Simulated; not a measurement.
A set of 12 reactions (ligand exchange), with CCSD(T)/CBS values in kJ/mol:

```tsv
reaction	ΔE
`O[SiH](O)C#[C][GeH3]` + `CN[SiH2]F` → `CN([SiH2]F)[SiH](O)O` + `C#[C][GeH3]`	-30.9
`C[SiH](O)[SiH](O)O` + `[OH][GeH3]` → `O[SiH](O)[O][GeH3]` + `C[SiH2]O`	-157.1
`BC([SiH3])C#C` + `NC(Cl)=[Se]` → `[SiH3]NC(Cl)=[Se]` + `BCC#C`	-33.0
`C#[C][GaH][Cl]` + `BS` → `B[S][GaH][Cl]` + `C#C`	-44.7
`C=C[SiH2][S][GeH3]` + `BN` → `BN[SiH2]C=C` + `[SH][GeH3]`	26.9
`[SnH3][c]1ccccc1` + HCl → `[Cl][SnH3]` + `c1ccccc1`	-109.0
`N[SiH2][CH2][GeH3]` + NH₃ → `[NH2][GeH3]` + `C[SiH2]N`	-0.1
`CC(O)N[SiH3]` + `O[SiH](Br)O[SiH3]` → `[SiH3]O[SiH](Br)O[SiH3]` + `CC(N)O`	-61.1
`C[SiH2]SB(O)O` + CH₃OH → `CO[SiH2]C` + `OB(O)S`	-21.1
`CO[SiH2][SiH2]N` + `C[SiH2]O` → `C[SiH2]O[SiH2]N` + `CO[SiH3]`	-143.1
`[OH][Ga]([F])[SH]` + H₂S → `[OH][Ga]([SH])[SH]` + H–F	-9.0
`P[TeH]` + `O[SiH2]F` → `F[SiH2]OP` + H₂Te	49.7
```

Computed with an electronic-structure code on PBE0-D4/def2-TZVP structures; ΔE is electronic, products minus reactants. CCSD(T)/CBS is the MP2 limit (def2-TZVPP, def2-QZVPP) plus CCSD(T) − MP2 in def2-TZVPP, frozen cores. This one scheme is used for every species. DFT in def2-TZVPP. B3LYP here is the variant with VWN-RPA as its local correlation; programs differ in this. Elements past krypton have def2 core potentials. For Br, Ga, Ge, Se, Sn, Te outer-core shells are correlated without core-valence functions, which leaves a few kJ/mol of doubt a bond. Scalar relativity is left out up to krypton. Each species was taken in one conformer, which may not be the lowest.

Give the mean, mean absolute and largest difference (level minus CCSD(T)/CBS, kJ/mol) for: PBE-D4, r2SCAN-D4, PBE0-D4, B2PLYP, PBE, B3LYP, MP2/def2-TZVPP, SCS-MP2/def2-TZVPP, CCSD/def2-TZVPP, CCSD(T)/def2-TZVPP, HF/def2-QZVPP, SCS-MP2/def2-QZVPP, MP2/CBS(def2), CCSD/CBS(def2). (An estimate is asked.)

The calculation gave: 
```tsv
level	mean	mean absolute	largest
PBE-D4	9.5	10.1	31.2
r2SCAN-D4	2.0	4.5	-10.0
PBE0-D4	5.7	7.3	18.8
B2PLYP	-1.7	5.9	13.4
PBE	8.7	11.1	29.3
B3LYP	-1.6	8.1	-17.7
MP2/def2-TZVPP	0.7	3.3	12.3
SCS-MP2/def2-TZVPP	-2.0	6.3	-11.5
CCSD/def2-TZVPP	-1.8	5.0	-10.5
CCSD(T)/def2-TZVPP	0.3	3.4	8.5
HF/def2-QZVPP	-14.0	20.6	-35.1
SCS-MP2/def2-QZVPP	-2.5	5.0	-12.1
MP2/CBS(def2)	0.4	3.7	7.9
CCSD/CBS(def2)	-2.1	2.8	-5.5
```

The largest T1 diagnostic in the set is 0.016, for `NC(Cl)=[Se]` (customary mark 0.02).

CCSD(T)/CBS is a level of theory with its own doubt, and the functionals carry their triple-zeta basis error, so these figures describe this set and don't rank the functionals.

Wall-clock times of runs on species here (2 to 15 atoms): PBE-D4/def2-TZVPP single point (47 runs), 0.2 to 17 s each on 2 to 4 threads, plus one NVIDIA H100 GPU for 7 of the runs; r2SCAN-D4/def2-TZVPP single point (47 runs), 0.45 to 24 s each on 2 to 4 threads, plus one NVIDIA H100 GPU for 7 of the runs; CCSD(T)/def2-TZVPP single point (47 runs), 0.25 s to 12 min each on 2 to 4 threads, plus one NVIDIA H100 GPU for 10 of the runs; PBE0-D4/def2-TZVP vibrational analysis (34 runs), 1.2 s to 5 min each on 2 to 4 threads, plus one NVIDIA H100 GPU for 2 of the runs. They ran on various AMD EPYC, Arm Neoverse and Intel Xeon processors (where recorded). Some hosts and some GPUs were shared with other jobs. The program was a development build.
